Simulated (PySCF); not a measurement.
Order these species by their calculated properties.

All species are isolated and taken at one optimised geometry (atoms past krypton carry core potentials, spin–orbit coupling is left out). Electronic properties by PySCF.

The conformers computed, where there is a choice (atom-mapped SMILES and torsion angles):
- `[CH3:1][CH2:2][C@H:3]([CH3:4])[F:5]`: C1–C2–C3–C4 179°
- `[CH2:1]=[CH:2]/[CH:3]=[CH:4]/[CH:5]([F:6])[F:7]`: C1–C2–C3–C4 180°, C3–C4–C5–F6 -127°
- `[CH3:1][S:2][GeH2:3][SH:4]`: C1–S2–Ge3–S4 56°, H–S4–Ge3–S2 58°
- `[CH2:1]=[CH:2]/[CH:3]=[CH:4]/[S:5]([CH3:6])(=[O:7])=[O:8]`: C1–C2–C3–C4 -179°, C3–C4–S5–C6 115°
- `[CH3:1][O:2][C:3]1=[CH:4][CH2:5][CH2:6][S@@:7]1=[O:8]`: C1–O2–C3–C4 154°
- `[SiH3:1][C:2]#[C:3][SiH2:4][c:5]1[cH:6][cH:7][cH:8][cH:9][cH:10]1`: C3–Si4–C5–C6 18°
- `[CH2:1]=[C:2]([CH3:3])[CH2:4][O:5][C:6](=[O:7])[O:8][CH3:9]`: C1–C2–C4–O5 130°, C2–C4–O5–C6 172°, C4–O5–C6–O7 1°, O5–C6–O8–C9 -179°

Question: Rank by lowest triplet excitation (Tamm–Dancoff), highest first (TDA CAM-B3LYP/def2-SVPD at PBE0-D3(BJ)/def2-SVP geometries).
A. `CC[C@H](C)F`
B. `C=C/C=C/C(F)F`
C. `C[S][GeH2][SH]`
D. `[BH3-][PH3+]`
E. `C[N]=[W]([F])([F])([F])[F]`

Answer: A (8.61 eV), D (7.44 eV), C (4.83 eV), E (4.18 eV), B (3.15 eV).

Question: Rank by vertical ionisation energy, lowest first (ΔSCF CAM-B3LYP/def2-SVPD at PBE0-D3(BJ)/def2-SVP geometries).
A. `C[S][GeH2][SH]`
B. `Clc1cs[cH+]s1`
C. `CC[C@H](C)F`
D. `[BH3-][PH3+]`

Answer: A (9.06 eV), D (11.08 eV), C (11.45 eV), B (14.98 eV).

Question: Rank by HOMO–LUMO gap, highest first (CAM-B3LYP/def2-SVPD at PBE0-D3(BJ)/def2-SVP geometries).
A. `[BH3-][PH3+]`
B. `s1[cH+]sc(Cl)c1`
C. `CC[C@H](C)F`
D. `C=C/C=C/C(F)F`

Answer: C (11.90 eV), A (10.74 eV), D (8.15 eV), B (7.21 eV).

Question: Rank by lowest singlet excitation, highest first (TDDFT CAM-B3LYP/def2-SVPD at PBE0-D3(BJ)/def2-SVP geometries).
A. `C[S][GeH2][SH]`
B. `CC[C@H](C)F`
C. `[BH3-][PH3+]`
D. `C=C/C=C/C(F)F`
E. `C[N]=[W]([F])([F])([F])[F]`
F. `C=C/C=C/S(C)(=O)=O`

Answer: B (8.89 eV), C (7.85 eV), D (5.81 eV), F (5.59 eV), A (5.26 eV), E (4.40 eV).

Q: By how much do the two ends of that ranking differ?

A: By 4.49 eV, between `CC[C@H](C)F` and `C[N]=[W]([F])([F])([F])[F]`.

Question: Rank by electronic spatial extent ⟨r²⟩ about the centre of nuclear charge, lowest first (CAM-B3LYP/def2-SVPD at PBE0-D3(BJ)/def2-SVP geometries).
A. `[S](C)[GeH2][SH]`
B. `Clc1cs[cH+]s1`
C. `CC[C@H](C)F`
D. `[BH3-][PH3+]`
E. `C=C/C=C/S(C)(=O)=O`
F. `C=C/C=C/C(F)F`

Answer: D (183 bohr²), C (506 bohr²), A (868 bohr²), B (952 bohr²), F (1051 bohr²), E (1466 bohr²).

Question: Rank by smallest rotational constant, lowest first (PBE0-D3(BJ)/def2-SVP).
A. `[SiH3]C#C[SiH2]c1ccccc1`
B. `C=C/C=C/S(C)(=O)=O`
C. `C=C/C=C/C(F)F`
D. `CC[C@H](C)F`
E. `COC1=CCC[S@@]1=O`
F. `C=C(C)COC(=O)OC`

Answer: A (0.343 GHz), F (0.684 GHz), B (0.827 GHz), C (1.040 GHz), E (1.124 GHz), D (2.702 GHz).

Wall-clock times: TDDFT CAM-B3LYP/def2-SVPD (7 runs, 8 to 16 atoms), 20 s to 4.5 min each; PBE0-D3(BJ)/def2-SVP geometry optimisation (6 runs, 13 to 20 atoms), 19 s to 2.1 min each. They ran on one thread of Arm Neoverse N1 or Arm Neoverse V2 (where recorded). This isn't a like-for-like benchmark. Some hosts were shared with other jobs, which can slow a run.
